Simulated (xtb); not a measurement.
xtb input:

```bash
xtb mol.xyz --gfn 2 --ohess tight --chrg 1 --uhf 0
```
mol.xyz:
```
2

Cd    -0.84274259    -0.64510144    -0.73062315
I      0.83825301     0.68659590     0.67785299
```

Task: Which total energy does the run end on?

Result: -3.93382 Eh (GFN2-xTB).
